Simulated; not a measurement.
Species: Pu2+. Configuration: [Rn] 5f5 7p1 (not the ground configuration). Method: scalar-relativistic Kohn-Sham, PBE, spin-polarised, spherical densities, finite nucleus; open shells are filled with parallel spins first (spin-orbit coupling, left out, can overturn this in heavy ions); Fermi nuclear charge, rms radius 5.8948 fm; computed with a radial shooting solver on a logarithmic mesh with Libxc functionals. Some entries of the table are withheld. Estimate them.

orbital  occ.  eigenvalue (hartree)  <r> (bohr)  <1/r> (bohr^-1)
1s up       1             -4490.576     0.01323            127.4
1s down     1             -4490.576     0.01323            127.4
2s up       1             -847.2485     0.05549            30.06
2s down     1             -847.2480     0.05549            30.06
2p up       3             -699.1889     0.05199            24.83
2p down     3             -699.1883     0.05199            24.83
3s up       1             -215.9561      0.1432            11.06
3s down     1             -215.9369      0.1432            11.06
3p up       3             -175.0462      0.1479            9.597
3p down     3             -175.0261      0.1479            9.598
3d up       5             -140.5861      0.1347            8.882
3d down     5             -140.5704      0.1347            8.882
4s up       1             -56.24056      0.3094            4.836
4s down     1             -56.22802      0.3094            4.836
4p up       3             -42.87869      0.3340            4.234
4p down     3             -42.86830      0.3340            4.233
4d up       5             -29.79358      0.3462            3.824
4d down     5             -29.78214      0.3462            3.824
4f up       7             -16.07649      0.3405            3.483
4f down     7             -16.05805      0.3404            3.484
5s up       1             -13.16050      0.6401            2.194
5s down     1             -13.09773      0.6387            2.201
5p up       3              -8.99157      0.7214            1.888
5p down     3              -8.90822      0.7194            1.895
5d up       5              -4.69410      0.8427            1.572
5d down     5              -4.59023      0.8401            1.579
6s up       1                   (1)       1.397           0.9451
6s down     1                   (2)       1.407           0.9365
6p up       3              -1.53803       1.709           0.7555
6p down     3              -1.45466       1.732           0.7432
5f up       5              -0.83350       1.290            1.026
5f down     0              -0.72543       1.320            1.011
7p up       1              -0.44399       4.227           0.2945

Answer. 
(1) 6s up eigenvalue (hartree): -2.55578
(2) 6s down eigenvalue (hartree): -2.44862

Cost: the run behind this took 0.34 s (wall time) on one thread of AMD EPYC 7R43. The host was shared, so the time is rough.
